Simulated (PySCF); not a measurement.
# Structure revision by computed shifts

A compound C5H13FOSi2 gives the data below (simulated from a calculation) and was assigned the structure `CCO[SiH2]C/C([SiH3])=C/F`.

$^{13}$C{$^{1}$H} NMR (computed): δ 151.9 (C), 111.8 (CH), 77.0 (CH2), 15.5 (CH3), 10.8 (CH2).

$^{1}$H NMR (400 MHz, computed): δ 5.20 (t, 1H), 5.15 (m, 2H), 5.02 (m, 2H), 3.79 (t, 3H), 1.97 (s, 3H), 1.60 (m, 2H).

Calculated, not measured (PySCF 2.14.0 with density-fitted response routines): coordinates at the GFN2-xTB level, shielding tensors at PBE0/pcSseg-1 (GIAO). One conformer, one averaged value for each set of equivalent atoms, relativity neglected, no solvent.

δ = σ(ref) − σ, references computed at the same level: TMS for $^{1}$H (σ = 31.72 ppm), $^{13}$C (σ = 186.93 ppm).

Problem. Compare with the shifts computed for the proposed structure, pairing carbons in order of shift.

Solution. Atom-mapped SMILES (the numbers label the heavy atoms): `[CH3:1][CH2:2][O:3][SiH2:4][CH2:5]/[C:6]([SiH3:7])=[CH:8]/[F:9]`; H(Xn) means a hydrogen on atom n.

```
atom  computed for proposal  given list  difference
  C8                  165.9       151.9       +14.0
  C6                  110.7       111.8        -1.1
  C2                   63.6        77.0       -13.4
  C5                   20.7        15.5        +5.2
  C1                   20.4        10.8        +9.6
```

The rms difference is 10.0 ppm and the largest +14.0 ppm at C8 (alkene CH). The carbon types in order of shift don't match either: CH, C, CH2, CH2, CH3 for the proposal against C, CH, CH2, CH3, CH2 in the data. The proposal doesn't fit.

Problem. Which isomer fits?

Solution. SMILES C/C(=C\C[SiH3])O[SiH2]CF.

Carbon types of the structure: 1 × C, 1 × CH, 2 × CH2, 1 × CH3, leaving 5 H on heteroatoms. δC 151.9: alkene carbon bearing oxygen; an sp2 carbon further deshielded by the attached heteroatom. δC 111.8: β carbon of an enol-ether or enamine type C=C; the O or N lone pair pushes π density onto this β carbon and shields it. δC 77.0: sp3 CH2 bonded to F and Si; the inductive effect lowers its shielding. δH 1.97: hydrogen on an allylic methyl carbon; allylic position.

The shifts were computed for this structure.

Splittings by $^{19}$F in the carbon and heteronuclear signals aren't shown, as no couplings were computed. Shifts are as computed. Against solution values, carbons near 30 ppm lie about +3 ppm off and those near 130 ppm about +5 ppm. Of 1211 compounds with measured shifts, 218 miss one by over three times the rms of a fit or turn the order of signals round; such compounds aren't used in these exercises. No couplings were computed; multiplicities are counted from neighbouring protons, with m where these are inequivalent, close in shift, in a saturated or five-membered ring or joined by F or P, and br s for small geminal =CH2 splittings.

Of two timed runs behind this (PBE0/pcSseg-1 NMR shielding; inputs of 22 atoms), the shorter took 43 s of wall time and the longer 52 s, on one thread of Arm Neoverse V2 or Intel Xeon at 2.6 GHz. The hosts were shared with other jobs.
